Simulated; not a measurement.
C6H19N3OTi, SMILES `C[N](C)[Ti]([OH])([N](C)C)[N](C)C`. Total charge 0; spin multiplicity 1. All single points use the PBE0-D4/def2-TZVP geometry. It is one conformer, not always the lowest.

```xyz
30

C    -1.955    1.411   -1.711
N    -1.164    0.283   -1.285
C    -1.646   -0.967   -1.804
Ti    0.337    0.607   -0.174
O     1.196    2.156   -0.635
N    -0.283    0.679    1.611
C     0.567    1.286    2.605
C    -1.555    0.270    2.140
N     1.435   -0.928   -0.277
C     2.064   -1.160   -1.553
C     1.786   -1.911    0.710
H    -2.995    1.330   -1.360
H    -1.984    1.495   -2.808
H    -1.543    2.345   -1.321
H    -1.009   -1.790   -1.474
H    -2.672   -1.177   -1.462
H    -1.669   -0.969   -2.904
H     2.033    2.429   -1.007
H     0.805    0.582    3.416
H     0.093    2.168    3.062
H     1.512    1.614    2.162
H    -2.174   -0.164    1.353
H    -2.103    1.117    2.579
H    -1.437   -0.483    2.935
H     1.760   -0.401   -2.283
H     1.787   -2.140   -1.970
H     3.162   -1.131   -1.482
H     1.290   -1.691    1.656
H     2.872   -1.938    0.888
H     1.487   -2.923    0.395
```

Problem. What is the dipole moment at B3LYP/def2-TZVPP? (Best estimate.)

Solution. The calculation gave: 1.02 D, with components (0.56, -0.83, -0.17) D in this frame, pointing from negative to positive charge.

Problem. And with PBE, r2SCAN, ωB97M-V? (Best estimate.)

Solution. Computed: PBE 0.98 D, r2SCAN 1.00 D, ωB97M-V 1.00 D.

Problem. Give the Mulliken charges with B3LYP, ωB97M-V, r2SCAN in def2-TZVPP. (Estimate.)

Solution. Computed: 
```csv
atom,B3LYP,ωB97M-V,r2SCAN
C1,-0.16,-0.23,-0.02
N2,-0.27,-0.26,-0.27
C3,-0.18,-0.25,-0.05
Ti4,0.65,0.51,0.55
O5,-0.47,-0.41,-0.48
N6,-0.27,-0.26,-0.27
C7,-0.16,-0.23,-0.03
C8,-0.18,-0.24,-0.05
N9,-0.25,-0.24,-0.25
C10,-0.16,-0.24,-0.03
C11,-0.19,-0.24,-0.05
H12,0.08,0.11,0.04
H13,0.08,0.11,0.04
H14,0.09,0.11,0.06
H15,0.08,0.09,0.04
H16,0.08,0.11,0.04
H17,0.08,0.11,0.04
H18,0.17,0.16,0.19
H19,0.08,0.11,0.04
H20,0.08,0.11,0.04
H21,0.09,0.11,0.05
H22,0.08,0.09,0.04
H23,0.08,0.11,0.04
H24,0.08,0.11,0.04
H25,0.09,0.11,0.05
H26,0.08,0.11,0.04
H27,0.09,0.12,0.05
H28,0.08,0.10,0.04
H29,0.08,0.11,0.04
H30,0.08,0.11,0.04
```

B3LYP here is the variant with VWN-RPA as its local correlation; programs differ in this.

Wall times of runs on this molecule (30 atoms): PBE0-D4/def2-TZVPP single point, 4.3 s; B97M-V/def2-TZVPP single point, 5.5 s; wB97M-V/def2-TZVPP single point, 7.5 s; PBE0-D4/def2-TZVP relaxation, 26 s. They ran on one NVIDIA H100 GPU, with 11 threads of AMD EPYC 7R13. The hosts were shared, and the program was a development build.
